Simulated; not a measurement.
def2 core potentials replace the inner electrons of In. The geometry has C3v symmetry (within 0.05 Å) and had no frequency check at the DFT level, so a distortion to lower symmetry isn't ruled out.

Species: In22P22H42 nanodot (charge 0, multiplicity 1).

These are PBE-D3(BJ)/def2-SVP values and carry that method's errors. No frequencies were computed at this level.

Input:
```yaml
crystal:
  periodic: [false, false, false]
  atoms:
    - { symbol: In, position_ang: [-0.717465, -0.718691, -0.72872] }
    - { symbol: P, position_ang: [0.762561, 0.724349, 0.716673] }
    - { symbol: P, position_ang: [-2.229159, -2.199658, 0.708755] }
    - { symbol: P, position_ang: [-2.221501, 0.707733, -2.191201] }
    - { symbol: In, position_ang: [-0.73259, 2.2303, 2.186986] }
    - { symbol: P, position_ang: [0.737988, -2.198262, -2.214542] }
    - { symbol: In, position_ang: [2.209826, -0.729852, 2.195783] }
    - { symbol: In, position_ang: [2.224447, 2.194772, -0.715342] }
    - { symbol: In, position_ang: [-3.676916, -0.701214, 2.179884] }
    - { symbol: In, position_ang: [-3.672696, 2.20348, -0.725018] }
    - { symbol: P, position_ang: [-2.219977, 0.72302, 3.68868] }
    - { symbol: P, position_ang: [-2.191036, 3.6326, 0.743963] }
    - { symbol: In, position_ang: [-0.731161, -3.671253, 2.214672] }
    - { symbol: In, position_ang: [-0.706928, 2.225018, -3.646824] }
    - { symbol: P, position_ang: [0.754807, -2.180782, 3.667015] }
    - { symbol: P, position_ang: [0.753276, 3.662249, -2.214795] }
    - { symbol: In, position_ang: [2.221152, -3.670869, -0.705672] }
    - { symbol: In, position_ang: [2.171916, -0.712582, -3.673322] }
    - { symbol: P, position_ang: [3.680526, -2.188774, 0.756578] }
    - { symbol: P, position_ang: [3.66824, 0.720487, -2.186758] }
    - { symbol: P, position_ang: [-5.12282, 0.755798, 0.748343] }
    - { symbol: In, position_ang: [-3.684306, -3.684023, -0.724503] }
    - { symbol: In, position_ang: [-3.637284, -0.722473, -3.659599] }
    - { symbol: In, position_ang: [-0.71484, -3.676064, -3.663162] }
    - { symbol: In, position_ang: [-0.725251, -0.686739, 5.150366] }
    - { symbol: In, position_ang: [-0.707622, 5.127979, -0.728606] }
    - { symbol: P, position_ang: [0.727322, -5.152707, 0.73654] }
    - { symbol: P, position_ang: [0.73347, 0.715683, -5.111844] }
    - { symbol: P, position_ang: [0.753563, 3.672805, 3.662932] }
    - { symbol: P, position_ang: [3.680287, 0.746203, 3.698553] }
    - { symbol: P, position_ang: [3.722856, 3.673847, 0.720101] }
    - { symbol: In, position_ang: [5.145779, -0.727282, -0.71727] }
    - { symbol: P, position_ang: [-5.116183, -2.190612, -2.208059] }
    - { symbol: P, position_ang: [-2.170599, -5.144666, -2.165345] }
    - { symbol: P, position_ang: [-2.233719, -2.201406, -5.119405] }
    - { symbol: In, position_ang: [2.193715, 2.199199, 5.121903] }
    - { symbol: In, position_ang: [2.198562, 5.101891, 2.251294] }
    - { symbol: In, position_ang: [5.125289, 2.19843, 2.181738] }
    - { symbol: In, position_ang: [-6.616854, -0.712859, -0.720872] }
    - { symbol: In, position_ang: [-0.722623, -6.582592, -0.732006] }
    - { symbol: In, position_ang: [-0.711192, -0.718372, -6.586606] }
    - { symbol: P, position_ang: [0.773949, 0.76404, 6.625696] }
    - { symbol: P, position_ang: [0.740041, 6.595123, 0.725478] }
    - { symbol: P, position_ang: [6.61606, 0.726895, 0.750627] }
    - { symbol: H, position_ang: [-4.689799, -1.735016, 3.215032] }
    - { symbol: H, position_ang: [-4.651625, 3.208842, -1.746099] }
    - { symbol: H, position_ang: [-2.986955, 1.606123, 4.502358] }
    - { symbol: H, position_ang: [-2.968419, 4.472925, 1.574189] }
    - { symbol: H, position_ang: [-1.756984, -4.674071, 3.217573] }
    - { symbol: H, position_ang: [-1.731568, 3.202498, -4.715007] }
    - { symbol: H, position_ang: [1.553782, -3.00488, 4.452251] }
    - { symbol: H, position_ang: [1.551126, 4.494748, -3.051609] }
    - { symbol: H, position_ang: [3.21649, -4.685568, -1.749221] }
    - { symbol: H, position_ang: [3.196643, -1.796517, -4.681546] }
    - { symbol: H, position_ang: [4.536131, -3.016122, 1.540858] }
    - { symbol: H, position_ang: [4.486449, 1.547784, -3.010352] }
    - { symbol: H, position_ang: [-5.917424, 1.576968, 1.583853] }
    - { symbol: H, position_ang: [-4.665897, -4.666201, 0.284253] }
    - { symbol: H, position_ang: [-4.69977, 0.268809, -4.681094] }
    - { symbol: H, position_ang: [0.268051, -4.693361, -4.702374] }
    - { symbol: H, position_ang: [-1.763767, -1.745454, 6.163257] }
    - { symbol: H, position_ang: [-1.733305, 6.127445, -1.78831] }
    - { symbol: H, position_ang: [1.582101, -5.950121, 1.550187] }
    - { symbol: H, position_ang: [1.548364, 1.53633, -5.952539] }
    - { symbol: H, position_ang: [-0.086457, 4.492133, 4.476417] }
    - { symbol: H, position_ang: [4.473393, -0.116378, 4.559215] }
    - { symbol: H, position_ang: [4.516161, 4.511396, -0.083933] }
    - { symbol: H, position_ang: [6.141903, -1.718096, -1.74568] }
    - { symbol: H, position_ang: [-5.934066, -3.009523, -3.002715] }
    - { symbol: H, position_ang: [-3.00415, -5.929676, -2.997403] }
    - { symbol: H, position_ang: [-3.004782, -2.977698, -5.955093] }
    - { symbol: H, position_ang: [3.210041, 3.263146, 6.156022] }
    - { symbol: H, position_ang: [3.266572, 6.172234, 3.202162] }
    - { symbol: H, position_ang: [6.156207, 3.214499, 3.218493] }
    - { symbol: H, position_ang: [-7.624594, 0.329347, -1.781247] }
    - { symbol: H, position_ang: [-7.627701, -1.750346, 0.283046] }
    - { symbol: H, position_ang: [0.277096, -7.588611, -1.769019] }
    - { symbol: H, position_ang: [-1.754952, -7.619885, 0.313434] }
    - { symbol: H, position_ang: [0.286258, -1.770855, -7.62715] }
    - { symbol: H, position_ang: [-1.737609, 0.292973, -7.625146] }
    - { symbol: H, position_ang: [-0.090578, 1.528814, 7.498281] }
    - { symbol: H, position_ang: [1.574121, -0.090504, 7.460172] }
    - { symbol: H, position_ang: [-0.036146, 7.454565, 1.572732] }
    - { symbol: H, position_ang: [1.552296, 7.423969, -0.101484] }
    - { symbol: H, position_ang: [7.433778, -0.084125, 1.547907] }
    - { symbol: H, position_ang: [7.405839, 1.558328, -0.062083] }
basis:
  gaussian: { orbitals: def2-svp }
hamiltonian:
  xc: pbe
  dispersion: d3bj
relax:
  max_steps: 150
  f_tol: 0.02
scf:
  lower_state_search: "off"
```

Output:

```
[...]
these checks for a lower state are left out or cut short: stability, starts, cluster_reference, orbital_swaps, neighbouring_geometries, increment
13942 factors; their error is unknown
mean field evaluation 32: about -318731.2781 eV, gradient 5.3e-2 eV
mean field -318731.11169849 eV, -11713.1523112126 hartree, gradient 2.2e-6 eV, S^2 0.000000; 0 other end points of the search recorded, 0 dependent functions left out
reference -318731.11189771 eV, -11713.1523185337 hartree; 417, 417 occupied and 761, 761 virtual orbitals, 13942 factors
relax step   2: F+E_penalty+E_count = -318739.22764298 eV  Δ(F+E_penalty+E_count) = -3.136e0 eV  max|allowed force component| = 5.392e-1 eV/Å  Δτ_max = 0.1946 Å  (25 SCF iters, accepted)
these checks for a lower state are left out or cut short: stability, starts, cluster_reference, orbital_swaps, neighbouring_geometries, increment
13942 factors; their error is unknown
mean field -318732.02298980 eV, -11713.1858005503 hartree, gradient 8.8e-6 eV, S^2 0.000000; 0 other end points of the search recorded, 0 dependent functions left out
reference -318732.02318601 eV, -11713.1858077610 hartree; 417, 417 occupied and 761, 761 virtual orbitals, 13942 factors
relax step   3: F+E_penalty+E_count = -318740.05247937 eV  Δ(F+E_penalty+E_count) = -8.248e-1 eV  max|allowed force component| = 1.534e-1 eV/Å  Δτ_max = 0.1934 Å  (21 SCF iters, accepted)
these checks for a lower state are left out or cut short: stability, starts, cluster_reference, orbital_swaps, neighbouring_geometries, increment
13942 factors; their error is unknown
mean field -318732.14891515 eV, -11713.1904282216 hartree, gradient 2.6e-6 eV, S^2 0.000000; 0 other end points of the search recorded, 0 dependent functions left out
reference -318732.14911296 eV, -11713.1904354909 hartree; 417, 417 occupied and 761, 761 virtual orbitals, 13942 factors
relax step   4: F+E_penalty+E_count = -318740.12180396 eV  Δ(F+E_penalty+E_count) = -6.932e-2 eV  max|allowed force component| = 6.523e-2 eV/Å  Δτ_max = 0.1016 Å  (21 SCF iters, accepted)
these checks for a lower state are left out or cut short: stability, starts, cluster_reference, orbital_swaps, neighbouring_geometries, increment
13942 factors; their error is unknown
mean field -318732.09286529 eV, -11713.1883684272 hartree, gradient 1.7e-6 eV, S^2 0.000000; 0 other end points of the search recorded, 0 dependent functions left out
reference -318732.09306360 eV, -11713.1883757153 hartree; 417, 417 occupied and 761, 761 virtual orbitals, 13942 factors
relax step   5: F+E_penalty+E_count = -318740.09272507 eV  Δ(F+E_penalty+E_count) = +2.908e-2 eV  max|allowed force component| = 2.321e-1 eV/Å  Δτ_max = 0.0744 Å  (22 SCF iters, rejected (line search))
these checks for a lower state are left out or cut short: stability, starts, cluster_reference, orbital_swaps, neighbouring_geometries, increment
13942 factors; their error is unknown
mean field evaluation 64: about -318732.1594 eV, gradient 1.3e-6 eV
mean field -318732.15944858 eV, -11713.1908153182 hartree, gradient 1.4e-6 eV, S^2 0.000000; 0 other end points of the search recorded, 0 dependent functions left out
reference -318732.15964664 eV, -11713.1908225967 hartree; 417, 417 occupied and 761, 761 virtual orbitals, 13942 factors
relax step   6: F+E_penalty+E_count = -318740.13694302 eV  Δ(F+E_penalty+E_count) = -1.514e-2 eV  max|allowed force component| = 2.612e-2 eV/Å  Δτ_max = 0.0372 Å  (22 SCF iters, accepted)
these checks for a lower state are left out or cut short: stability, starts, cluster_reference, orbital_swaps, neighbouring_geometries, increment
13942 factors; their error is unknown
mean field -318732.14322449 eV, -11713.1902190936 hartree, gradient 2.1e-6 eV, S^2 0.000000; 0 other end points of the search recorded, 0 dependent functions left out
reference -318732.14342309 eV, -11713.1902263920 hartree; 417, 417 occupied and 761, 761 virtual orbitals, 13942 factors
relax step   7: F+E_penalty+E_count = -318740.12604449 eV  Δ(F+E_penalty+E_count) = +1.090e-2 eV  max|allowed force component| = 1.279e-1 eV/Å  Δτ_max = 0.0463 Å  (21 SCF iters, rejected (line search))
these checks for a lower state are left out or cut short: stability, starts, cluster_reference, orbital_swaps, neighbouring_geometries, increment
13942 factors; their error is unknown
mean field -318732.16438912 eV, -11713.1909968794 hartree, gradient 1.2e-6 eV, S^2 0.000000; 0 other end points of the search recorded, 0 dependent functions left out
reference -318732.16458754 eV, -11713.1910041714 hartree; 417, 417 occupied and 761, 761 virtual orbitals, 13942 factors
relax step   8: F+E_penalty+E_count = -318740.14162374 eV  Δ(F+E_penalty+E_count) = -4.681e-3 eV  max|allowed force component| = 9.275e-3 eV/Å  Δτ_max = 0.0224 Å  (22 SCF iters, accepted)
Total energy: -318740.14182217 eV, -11713.4841621368 hartree
Atom 0 at    -0.804696    -0.807846    -0.807130 Å, force    -0.008307    -0.009275    -0.008558 eV/Å
Atom 1 at     0.723301     0.717222     0.716792 Å, force     0.003917     0.004787     0.004484 eV/Å
Atom 2 at    -2.230365    -2.226948     0.764546 Å, force     0.000929     0.002034     0.001392 eV/Å
Atom 3 at    -2.226396     0.762902    -2.230811 Å, force     0.000516    -0.000027     0.000448 eV/Å
Atom 4 at    -0.704673     2.204009     2.198251 Å, force    -0.001787    -0.002634    -0.000427 eV/Å
Atom 5 at     0.763000    -2.235159    -2.228909 Å, force     0.000531     0.001591     0.002508 eV/Å
Atom 6 at     2.204471    -0.710676     2.204211 Å, force    -0.001489    -0.001063    -0.000799 eV/Å
Atom 7 at     2.209860     2.198846    -0.711915 Å, force    -0.002187    -0.001260    -0.000667 eV/Å
Atom 8 at    -3.843688    -0.877878     2.224245 Å, force    -0.000917     0.001561    -0.000051 eV/Å
Atom 9 at    -3.840500     2.225798    -0.886388 Å, force    -0.001314     0.000547     0.002533 eV/Å
Atom 10 at    -2.166812     0.656509     3.614612 Å, force     0.003138     0.003870     0.000600 eV/Å
Atom 11 at    -2.163778     3.618322     0.646642 Å, force     0.002854     0.001283     0.002877 eV/Å
Atom 12 at    -0.886553    -3.842896     2.225584 Å, force     0.003539    -0.001296     0.001606 eV/Å
Atom 13 at    -0.877916     2.219066    -3.847449 Å, force     0.002911     0.002470    -0.000225 eV/Å
Atom 14 at     0.650884    -2.169077     3.617416 Å, force     0.003150     0.001924    -0.000194 eV/Å
Atom 15 at     0.659678     3.611998    -2.174252 Å, force     0.002797    -0.001685     0.001985 eV/Å
Atom 16 at     2.222394    -3.848501    -0.879802 Å, force    -0.000163    -0.001445     0.002332 eV/Å
Atom 17 at     2.225283    -0.892080    -3.844564 Å, force     0.000467     0.003167    -0.001743 eV/Å
Atom 18 at     3.616663    -2.173781     0.654156 Å, force     0.000077     0.002350     0.002486 eV/Å
Atom 19 at     3.620381     0.643916    -2.171759 Å, force    -0.000217     0.002683     0.003263 eV/Å
Atom 20 at    -5.156834     0.630608     0.624427 Å, force     0.001354     0.002005     0.000696 eV/Å
Atom 21 at    -3.787882    -3.780044    -0.646378 Å, force    -0.002149    -0.000673     0.003576 eV/Å
Atom 22 at    -3.782388    -0.650707    -3.783638 Å, force    -0.000517     0.004902    -0.001165 eV/Å
Atom 23 at    -0.654787    -3.789021    -3.779994 Å, force     0.004651    -0.001281    -0.001777 eV/Å
Atom 24 at    -0.882280    -0.878734     5.222695 Å, force    -0.001427    -0.001246     0.002427 eV/Å
Atom 25 at    -0.873822     5.221304    -0.889546 Å, force    -0.001493     0.002362    -0.000111 eV/Å
Atom 26 at     0.621423    -5.160237     0.628750 Å, force     0.001685     0.001389     0.001321 eV/Å
Atom 27 at     0.627918     0.616824    -5.160534 Å, force     0.002722     0.001089     0.000756 eV/Å
Atom 28 at     0.890055     3.667219     3.661426 Å, force     0.005661     0.002873     0.002111 eV/Å
Atom 29 at     3.667104     0.885093     3.667944 Å, force     0.000809     0.004852     0.000536 eV/Å
Atom 30 at     3.673263     3.661201     0.884648 Å, force     0.001388     0.001624     0.003189 eV/Å
Atom 31 at     5.225139    -0.890224    -0.881669 Å, force     0.001203    -0.001220    -0.000908 eV/Å
Atom 32 at    -5.098133    -2.092375    -2.094848 Å, force    -0.001150    -0.001852    -0.000386 eV/Å
Atom 33 at    -2.102445    -5.097386    -2.090503 Å, force    -0.000026    -0.002696    -0.000943 eV/Å
Atom 34 at    -2.097006    -2.100172    -5.095136 Å, force    -0.001323    -0.000858    -0.001929 eV/Å
Atom 35 at     2.413373     2.415133     5.333547 Å, force     0.003212     0.002057     0.000466 eV/Å
Atom 36 at     2.419738     5.332865     2.407703 Å, force     0.001868     0.000286     0.002970 eV/Å
Atom 37 at     5.338962     2.406743     2.413554 Å, force     0.002102     0.001614     0.000872 eV/Å
Atom 38 at    -6.944926    -0.763111    -0.776578 Å, force     0.000436    -0.003577    -0.003082 eV/Å
Atom 39 at    -0.776719    -6.945853    -0.770763 Å, force    -0.003515     0.001445    -0.003775 eV/Å
Atom 40 at    -0.773409    -0.780952    -6.945247 Å, force    -0.003386    -0.003672     0.001918 eV/Å
Atom 41 at     0.771045     0.764360     6.495218 Å, force    -0.004107    -0.004423     0.002596 eV/Å
Atom 42 at     0.777069     6.493473     0.756489 Å, force    -0.004283     0.003194    -0.004041 eV/Å
Atom 43 at     6.497477     0.759128     0.765302 Å, force     0.005303    -0.003164    -0.003017 eV/Å
Atom 44 at    -4.749931    -1.752496     3.426983 Å, force     0.000116     0.001132     0.001389 eV/Å
Atom 45 at    -4.745385     3.427464    -1.763876 Å, force     0.000489     0.001357     0.001067 eV/Å
Atom 46 at    -2.924052     1.521270     4.473315 Å, force     0.000580     0.000171    -0.001139 eV/Å
Atom 47 at    -2.920415     4.480028     1.508969 Å, force     0.000660    -0.001275    -0.000122 eV/Å
Atom 48 at    -1.762774    -4.746717     3.429001 Å, force     0.000688     0.000306     0.001155 eV/Å
Atom 49 at    -1.750701     3.422640    -4.754408 Å, force     0.000679     0.001137     0.000450 eV/Å
Atom 50 at     1.512354    -2.928277     4.477733 Å, force    -0.000198     0.001019    -0.000910 eV/Å
Atom 51 at     1.522465     4.470105    -2.934344 Å, force     0.000856    -0.000532     0.000502 eV/Å
Atom 52 at     3.424795    -4.756235    -1.753383 Å, force     0.001254     0.000360     0.000651 eV/Å
Atom 53 at     3.427289    -1.769395    -4.749331 Å, force     0.000811     0.001338     0.000787 eV/Å
Atom 54 at     4.475294    -2.933549     1.516750 Å, force    -0.000930     0.000803     0.000377 eV/Å
Atom 55 at     4.480877     1.503967    -2.932307 Å, force    -0.000741     0.000384     0.001110 eV/Å
Atom 56 at    -5.895130     1.502365     1.492917 Å, force    -0.002007    -0.002310    -0.002305 eV/Å
Atom 57 at    -4.782852    -4.769265     0.389437 Å, force    -0.000056    -0.000594    -0.002621 eV/Å
Atom 58 at    -4.773273     0.384544    -4.777462 Å, force    -0.000788    -0.002484    -0.000768 eV/Å
Atom 59 at     0.376498    -4.785894    -4.771943 Å, force    -0.001880    -0.000322    -0.000557 eV/Å
Atom 60 at    -1.769704    -1.761853     6.424200 Å, force     0.000309     0.000557    -0.002170 eV/Å
Atom 61 at    -1.757589     6.422862    -1.776174 Å, force     0.000342    -0.001833     0.000301 eV/Å
Atom 62 at     1.489446    -5.900444     1.499290 Å, force    -0.001902    -0.002356    -0.001673 eV/Å
Atom 63 at     1.498176     1.484654    -5.901315 Å, force    -0.001778    -0.001819    -0.002342 eV/Å
Atom 64 at     0.064303     4.498846     4.488390 Å, force    -0.000347     0.000132     0.000577 eV/Å
Atom 65 at     4.494561     0.060048     4.499743 Å, force     0.000765    -0.001166     0.000200 eV/Å
Atom 66 at     4.505138     4.489422     0.060307 Å, force    -0.000599    -0.000475    -0.000724 eV/Å
Atom 67 at     6.426654    -1.778026    -1.764251 Å, force    -0.001910     0.000131    -0.000186 eV/Å
Atom 68 at    -5.865331    -2.950662    -2.952547 Å, force     0.001818    -0.000576    -0.000475 eV/Å
Atom 69 at    -2.961281    -5.863966    -2.948192 Å, force    -0.000870     0.002079    -0.000725 eV/Å
Atom 70 at    -2.956954    -2.957893    -5.860517 Å, force    -0.000209    -0.000459     0.002401 eV/Å
Atom 71 at     3.378137     3.382378     6.406165 Å, force    -0.001150    -0.001828     0.002271 eV/Å
Atom 72 at     3.385247     6.406111     3.373502 Å, force    -0.001321     0.002417    -0.001637 eV/Å
Atom 73 at     6.414644     3.370858     3.377967 Å, force     0.002116    -0.000930    -0.001222 eV/Å
Atom 74 at    -7.698201     0.380724    -1.852097 Å, force    -0.000760    -0.000385    -0.002626 eV/Å
Atom 75 at    -7.713601    -1.832680     0.362455 Å, force    -0.000057    -0.002588    -0.000155 eV/Å
Atom 76 at     0.364172    -7.702094    -1.847250 Å, force     0.000039    -0.001222    -0.002702 eV/Å
Atom 77 at    -1.846311    -7.711447     0.370211 Å, force    -0.003559    -0.000410    -0.000048 eV/Å
Atom 78 at     0.365742    -1.855940    -7.706067 Å, force    -0.000140    -0.002877    -0.000942 eV/Å
Atom 79 at    -1.845451     0.361192    -7.705780 Å, force    -0.002728    -0.000092    -0.001051 eV/Å
Atom 80 at     0.033638     1.531527     7.454317 Å, force     0.001791    -0.001132    -0.001527 eV/Å
Atom 81 at     1.552189     0.013743     7.432551 Å, force    -0.002234     0.002346    -0.001087 eV/Å
Atom 82 at     0.036499     7.447877     1.526499 Å, force     0.001889    -0.001535    -0.001712 eV/Å
Atom 83 at     1.555636     7.435666     0.009290 Å, force    -0.002034    -0.001133     0.001852 eV/Å
Atom 84 at     7.448546     0.016015     1.537107 Å, force    -0.002500     0.002564    -0.002149 eV/Å
Atom 85 at     7.443326     1.534690     0.019475 Å, force    -0.001967    -0.002514     0.002333 eV/Å
Dipole moment:     2.585993     2.581738     2.581131 e Å
Checks for a lower state left out: stability, starts, cluster_reference, orbital_swaps, neighbouring_geometries, increment
```

Cost: around 60 core-minutes (rough).
